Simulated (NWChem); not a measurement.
System: CH$_{7}$BO; SMILES of its parts BC.O

Output (shortened):

```
             Northwest Computational Chemistry Package (NWChem) 7.3.0
             --------------------------------------------------------

 C1  symmetry detected

                             Geometry "geometry" -> ""
                             -------------------------

 Output coordinates in angstroms (scale by  1.889725989 to convert to a.u.)

  No.       Tag          Charge          X              Y              Z
 ---- ---------------- ---------- -------------- -------------- --------------
    1 B                    5.0000     0.73133893     0.15522491     0.01156724
    2 H                    1.0000     1.40830598    -0.02485815    -0.97074479
    3 H                    1.0000     1.30338965    -0.03588348     1.06348313
    4 C                    6.0000    -0.32371201     1.35001202    -0.02832155
    5 H                    1.0000    -1.02456634     1.36304582     0.82095104
    6 H                    1.0000    -0.91628406     1.38110465    -0.95212132
    7 H                    1.0000     0.22673346     2.30058038     0.02444199
    8 O                    8.0000    -0.27833938    -1.31047938    -0.07640826
    9 H                    1.0000    -0.82398420    -1.31850314     0.72953789
   10 H                    1.0000     0.33869794    -2.05784772     0.00781125

 Effective nuclear repulsion energy (a.u.)      75.7038918176

                                 NWChem DFT Module
                                 -----------------

 Summary of "ao basis" -> "ao basis" (spherical)
 ------------------------------------------------------------------------------
       Tag                 Description            Shells   Functions and Types
 ---------------- ------------------------------  ------  ---------------------
 B                          6-31+g*                  8       18   4s3p1d
 H                          6-31+g*                  2        2   2s
 C                          6-31+g*                  8       18   4s3p1d
 O                          6-31+g*                  8       18   4s3p1d

            General Information
            -------------------
          SCF calculation type: DFT
          Wavefunction type:  closed shell.
          No. of atoms     :    10
          No. of electrons :    26
           Alpha electrons :    13
            Beta electrons :    13
          Charge           :     0
          Spin multiplicity:     1
          Use of symmetry is: off; symmetry adaption is: off
          Maximum number of iterations: 150
          AO basis - number of functions:    68
                     number of shells:    38
          Convergence on energy requested:  1.00D-06
          Convergence on density requested:  1.00D-05
          Convergence on gradient requested:  5.00D-04

              XC Information
              --------------
                        Slater Exchange Functional  1.000 local
                      VWN V Correlation Functional  1.000 local

             Grid Information
             ----------------
          Grid used for XC integration:  medium
          Radial quadrature: Mura-Knowles
          Angular quadrature: Lebedev.
          Tag              B.-S. Rad. Rad. Pts. Rad. Cut. Ang. Pts.
          ---              ---------- --------- --------- ---------
          B                   0.85       49          11.0       434
          H                   0.35       45          11.0       434
          C                   0.70       49          11.0       434
          O                   0.60       49          11.0       434
          Grid pruning is: on
          Number of quadrature shells:   462
          Spatial weights used:  Erf1

      Superposition of Atomic Density Guess
      -------------------------------------

 Sum of atomic energies:        -140.43775924

      Non-variational initial energy
      ------------------------------

 Total energy =    -141.903937
 1-e energy   =    -338.587550
 2-e energy   =     120.979721
 HOMO         =      -0.361633
 LUMO         =       0.017885

[...]

                                NWChem TDDFT Module
                                -------------------

            General Information
            -------------------
           No. of orbitals :     136
            Alpha orbitals :      68
             Beta orbitals :      68
        Alpha frozen cores :       0
         Beta frozen cores :       0
     Alpha frozen virtuals :       0
      Beta frozen virtuals :       0
         Spin multiplicity :       1
    Number of AO functions :      68
        Use of symmetry is : off
      Symmetry adaption is : off
         Schwarz screening :  0.10D-07

              XC Information
              --------------
                 Slater Exchange Functional   1.00 local
               VWN V Correlation Functional   1.00 local

             TDDFT Information
             -----------------
          Calculation type : TDDFT
         Wavefunction type : Restricted singlets
          No. of electrons :      26
           Alpha electrons :      13
            Beta electrons :      13
              No. of roots :       8
          Max subspacesize :    5600
            Max iterations :     100
               Target root :       1
           Target symmetry : none
      Symmetry restriction : off
                 Algorithm : Optimal
        Davidson threshold :  0.10D-03

    8 smallest eigenvalue differences (eV)
--------------------------------------------------------
  No. Spin  Occ  Vir  Irrep   E(Occ)    E(Vir)   E(Diff)
--------------------------------------------------------
    1    1   13   14 a        -0.236    -0.056     4.900
    2    1   12   14 a        -0.253    -0.056     5.361
    3    1   13   15 a        -0.236    -0.000     6.407
    4    1   12   15 a        -0.253    -0.000     6.868
    5    1   11   14 a        -0.309    -0.056     6.885
    6    1   13   16 a        -0.236     0.023     7.049
    7    1   13   17 a        -0.236     0.033     7.319
    8    1   10   14 a        -0.331    -0.056     7.484
--------------------------------------------------------

  Entering Davidson iterations
  Restricted singlet excited states

  Iter   NTrls   NConv    DeltaV     DeltaE      Time
  ----  ------  ------  ---------  ---------  ---------
    1      8       0     0.10E+00   0.10+100        1.4
    2     16       0     0.40E-01   0.36E-02        1.4
    3     32       0     0.11E-01   0.61E-03        2.0
    4     48       0     0.42E-02   0.56E-04        2.0
    5     64       0     0.20E-02   0.98E-05        2.0
    6     80       3     0.97E-03   0.19E-05        2.0
    7     90       3     0.40E-03   0.45E-06        1.6
    8    100       4     0.17E-03   0.62E-07        1.6
    9    108       8     0.79E-04   0.86E-08        1.4
  ----  ------  ------  ---------  ---------  ---------
  Convergence criterion met

  Ground state a        -141.117154090523 a.u.

  ----------------------------------------------------------------------------
  Root   1 singlet a              0.181527936 a.u.                4.9396 eV
  ----------------------------------------------------------------------------
     Transition Moments    X  0.01371   Y -0.02893   Z  0.14253
     Dipole Oscillator Strength                    0.0025826712
     Electric Quadrupole                           0.0000000166
     Magnetic Dipole                               0.0000008103
     Total Oscillator Strength                     0.0025834982

     Occ.   13  a   ---  Virt.   14  a   -0.99931 X
  ----------------------------------------------------------------------------
  Root   2 singlet a              0.198589054 a.u.                5.4039 eV
  ----------------------------------------------------------------------------
     Transition Moments    X -0.04063   Y -0.18349   Z  0.03212
     Dipole Oscillator Strength                    0.0048123980
     Electric Quadrupole                           0.0000000072
     Magnetic Dipole                               0.0000007845
     Total Oscillator Strength                     0.0048131898

     Occ.   12  a   ---  Virt.   14  a   -0.99874 X
  ----------------------------------------------------------------------------
  Root   3 singlet a              0.235659836 a.u.                6.4126 eV
  ----------------------------------------------------------------------------
     Transition Moments    X  0.03014   Y  0.04743   Z -0.04787
     Dipole Oscillator Strength                    0.0008561773
     Electric Quadrupole                           0.0000000358
     Magnetic Dipole                               0.0000009656
     Total Oscillator Strength                     0.0008571786

     Occ.   13  a   ---  Virt.   15  a   -0.99895 X
  ----------------------------------------------------------------------------
  Root   4 singlet a              0.253917918 a.u.                6.9095 eV
  ----------------------------------------------------------------------------
     Transition Moments    X -0.46597   Y  0.49888   Z  0.08318
     Dipole Oscillator Strength                    0.0800571856
     Electric Quadrupole                           0.0000000302
     Magnetic Dipole                               0.0000005905
     Total Oscillator Strength                     0.0800578064

     Occ.   12  a   ---  Virt.   15  a   -0.99387 X
     Occ.   12  a   ---  Virt.   16  a    0.07522 X
  ----------------------------------------------------------------------------
  Root   5 singlet a              0.258982936 a.u.                7.0473 eV
  ----------------------------------------------------------------------------
     Transition Moments    X  0.25521   Y  0.70649   Z -0.06974
     Dipole Oscillator Strength                    0.0982622307
     Electric Quadrupole                           0.0000000178
     Magnetic Dipole                               0.0000000157
     Total Oscillator Strength                     0.0982622642

[...]
```

Level: LDA (Slater exchange, VWN5)/6-31+G* (spherical d), full TDDFT. Coordinates come from a B3LYP/6-31G* (spherical d) optimisation.

Question: Which NWChem input produces such a log?

Answer: Several could match; the one computed here: the input that was run:
```
start job
memory heap 200 mb stack 900 mb global 1100 mb
geometry units angstroms noautoz
  B      0.717618     0.156784     0.025070
  H      1.398260    -0.062083    -0.946771
  H      1.276526    -0.022123     1.086157
  C     -0.309342     1.373997    -0.052296
  H     -1.016617     1.423272     0.790298
  H     -0.893487     1.396503    -0.981695
  H      0.262350     2.312771    -0.017281
  O     -0.324719    -1.287227    -0.036937
  H     -0.876961    -1.263568     0.764194
  H      0.274276    -2.046230     0.070333
end
basis spherical
  B library 6-31+g*
  H library 6-31+g*
  C library 6-31+g*
  O library 6-31+g*
end
dft
  xc slater vwn_5
  iterations 150
end
tddft
  nroots 8
  notriplet
end
task tddft energy
```
